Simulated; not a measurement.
All-electron atom: Mg+ in [He] 2s1 2p6 3s1 3p1 (not the ground configuration). Method: scalar-relativistic Kohn-Sham, BLYP, spin-polarised, spherical densities, finite nucleus; open shells are filled with parallel spins first; Fermi nuclear charge, rms radius 3.057 fm; computed with a radial shooting solver on a logarithmic mesh with Libxc functionals.

Normalised radial functions P(r) = r R(r), r in bohr:

```
   r/bohr * 2s up, o 3p up (the largest magnitude, 1.25, reaches the edge; | marks zero, & curves that meet)
   0.0118                             o    *
  0.01537                             o     *
  0.01985                             o      *
  0.02585                             o        *
  0.03339                             o         *
  0.04348                             o          *
  0.05616                             |o          *
  0.07313                             |o          *
  0.09447                             | o        *
    0.123                             | o     *
   0.1589                             |  &
   0.2069                         *   |   o
   0.2673                *            |    o
    0.348        *                    |     o
   0.4496   *                         |     o
   0.5854  *                          |    o
   0.7562      *                      | o
   0.9846             *             o |
    1.272                    * o      |
    1.656                  o      *   |
    2.139                o           *|
    2.786                o            *
    3.598                   o         *
    4.686                       o     *
    6.053                          o  *
    7.881                            o*
    10.18                             &
    13.26                             &
```

2s up: eigenvalue -106.09 eV, 1 radial node at r = 0.179 bohr, <r> = 0.675 bohr, 90 % of the charge inside 1.07 bohr. 3p up: eigenvalue -10.032 eV, 1 radial node at r = 0.863 bohr, <r> = 2.85 bohr, 90 % of the charge inside 4.34 bohr.

Time and hardware: the calculation behind this took 0.13 s on one thread (processor not recorded).
